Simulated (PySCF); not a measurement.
**Computed vibrations of Ce(CH3)3**

Ce(CH3)3 (singlet in the valence; each metal's 4f electrons, 1 of them, lie in its core potential, out of spins and levels). PySCF 2.14.0, RKS B3LYP, Ce lcecp-1-SVP with ECP47, C def2-SVP, H def2-SVP; non-relativistic Hamiltonian with scalar-relativistic core potentials where named; density fitting; no spin-orbit coupling. Central differences of gradients.

```xyz
13

Ce    0.0000    0.0000    0.0000
C     2.5179   -0.0238    0.0000
H     2.9352    0.5127   -0.8799
H     2.9352    0.5127    0.8799
H     2.9938   -1.0253    0.0000
C    -1.2383    2.1925    0.0000
H    -1.9116    2.2856   -0.8799
H    -1.9116    2.2856    0.8799
H    -0.6089    3.1054    0.0000
C    -1.2796   -2.1687    0.0000
H    -1.0236   -2.7983   -0.8799
H    -1.0236   -2.7983    0.8799
H    -2.3849   -2.0800    0.0000
```

Run from Python with OMP_NUM_THREADS=2. Where DIIS fails, smearing, a level shift and second-order steps follow.
It took 2.6 min on 2 threads of Intel(R) Xeon(R) Platinum 8259CL CPU @ 2.50GHz (Skylake/Cascade Lake), on a shared host.

(1) What are the harmonic wavenumbers and infrared intensities?

(2) Is this a minimum?

An lcecp potential fixes the number of 4f electrons, so in runs with it no electron can move into or out of that shell.

Answers

(1) Modes are labelled in C3h; negative numbers are unstable modes, those under 60 cm⁻¹ near the noise; a finer grid moves soft modes by up to 10 cm⁻¹.
```
cm⁻¹  km/mol  symmetry
-109       –       a''
 -48       –       e''
 -48       –       e''
 -40       –       a''
  95     1.0        e'
  95     1.0        e'
 271    95.1       a''
 290     0.0       e''
 290     0.0       e''
 323     0.0        a'
 366    84.2        e'
 366    84.2        e'
 395     0.0        a'
 476    79.4        e'
 476    79.4        e'
1143     5.2        e'
1143     5.2        e'
1147     0.0        a'
1409     2.7        e'
1409     2.7        e'
1410     0.0        a'
1413     2.0       a''
1415     0.0       e''
1415     0.0       e''
2944    23.0        e'
2944    23.0        e'
2945     0.0        a'
3008     0.0       e''
3008     0.0       e''
3009   133.2       a''
3035     0.0        a'
3036    47.2        e'
3036    47.2        e'
```

(2) No: 4 unstable; the lowest moves the atoms so:
```
Ce   0.00  0.00 -0.05
C    0.00  0.00  0.18
H   -0.05 -0.25  0.00
H    0.05  0.25  0.00
H    0.00  0.00  0.42
C    0.00  0.00  0.18
H    0.24  0.08  0.00
H   -0.24 -0.08  0.00
H    0.00  0.00  0.42
C    0.00  0.00  0.18
H   -0.19  0.17  0.00
H    0.19 -0.17  0.00
H    0.00  0.00  0.42
```
